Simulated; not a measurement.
Consider the cleavage of the Al–Al bond: `[BH2][AlH][AlH][CH3]` + `O[SiH3]` → `[BH2][AlH][O][SiH3]` + `[CH3][AlH2]`.

Program: an electronic-structure code. Geometries: PBE0-D4/def2-TZVP. ΔE: electronic, gas phase. CCSD(T)/CBS is the MP2 limit (def2-TZVPP, def2-QZVPP) plus CCSD(T) − MP2 in def2-TZVPP, frozen cores. This one scheme is used for every species. DFT in def2-TZVPP. Each species was taken in one conformer, which may not be the lowest.

```tsv
level	ΔE (kJ/mol)
B97M-V	-164.1
BHLYP-D4	-170.1
CAM-B3LYP-D4	-169.0
LC-ωPBE	-152.4
HF/def2-SVP	-185.2
CCSD/def2-SVP	-167.8
SCS-MP2/def2-TZVPP	-170.2
CCSD(T)/def2-TZVPP	-155.0
```

Q: What does CCSD(T)/CBS give? (Best estimate.)

A: Computed: -156.1 kJ/mol. The listed levels differ from it by -8.0, -14.0, -12.9, 3.7, -29.1, -11.7, -14.1, 1.1 kJ/mol.

Largest T1 diagnostic among the species: 0.013.

From PBE to PBE0 (25 % exact exchange), in def2-TZVPP and without D4, ΔE moves by −10.7 kJ/mol. Leaving LDA and LC-ωPBE aside and taking each functional with its dispersion term where it has one, the values, not all of them listed here, spread over 45.0 kJ/mol, from BHLYP-D4 to PBE-D4. In def2-TZVPP, CCSD(T) changes the Hartree–Fock value by +23.4 kJ/mol (the triples alone add +3.5 kJ/mol) and MP2 changes it by +10.4 kJ/mol.

CCSD(T)/CBS has its own doubt, a few kJ/mol and more with outer-core shells, so smaller differences from it don't rank the levels.

Wall times of runs on species here (6 to 11 atoms): CCSD(T)/def2-SVP single point (4 runs), 0.4 to 3.8 s each; CAM-B3LYP-D4/def2-TZVPP single point (4 runs), 1.1 to 5.5 s each; PBE0-D4/def2-TZVP relaxation (4 runs), 4.3 to 65 s each; CCSD(T)/def2-QZVPP single point, 6.2 min. They ran on 2 threads of Arm Neoverse V1 or Arm Neoverse V2 (where recorded). Some hosts were shared with other jobs. The program was a development build.
